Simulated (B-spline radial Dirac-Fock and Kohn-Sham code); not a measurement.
# Neutral radium: differential elastic cross section for positrons at 827 eV

The computed values come from a radial atomic solver: relativistic (Dirac) partial waves in the static field of the Dirac-Fock atom, without polarisation or absorption potentials.

Input of the calculation (task.json; shells as n, l, electrons):

```json
{"items": [{
  "Z": 88,
  "q": 0,
  "cfg": [[1, 0, 2], [2, 0, 2], [2, 1, 6], [3, 0, 2], [3, 1, 6], [3, 2, 10], [4, 0, 2], [4, 1, 6], [4, 2, 10], [4, 3, 14], [5, 0, 2], [5, 1, 6], [5, 2, 10], [6, 0, 2], [6, 1, 6], [7, 0, 2]],
  "A": 226,
  "rrms": 5.7211,
  "do": "elastic",
  "energies": [[827.0, 1]],
  "theta": [0, 0.5, 1, 2, 4, 8, 12, 16, 24, 32, 45, 60, 75, 90, 105, 120, 135, 150, 165, 180]
}]}
```

Command: `python xray2_run.py task.json out`

| θ (°) | dσ/dΩ (Å²/sr) |
| --- | --- |
| 0 | 147 |
| 0.5 | 145 |
| 1 | 137 |
| 2 | 113 |
| 4 | 58.6 |
| 8 | 13.8 |
| 12 | 4.60 |
| 16 | 1.98 |
| 24 | 0.658 |
| 32 | 0.303 |
| 45 | 0.121 |
| 60 | 0.0572 |
| 75 | 0.0328 |
| 90 | 0.0213 |
| 105 | 0.0152 |
| 120 | 0.0117 |
| 135 | 0.00968 |
| 150 | 0.00847 |
| 165 | 0.00783 |
| 180 | 0.00763 |

Question: What integrated cross sections go with this distribution?

Answer: The total elastic cross section is 4.60 Å², the first transport cross section 0.332 Å² and the second, weighted with (3/2) sin²θ, 0.621 Å². The mean deflection is ⟨1 − cos θ⟩ = 0.0721, and 1.7 % of the collisions scatter beyond 90°.
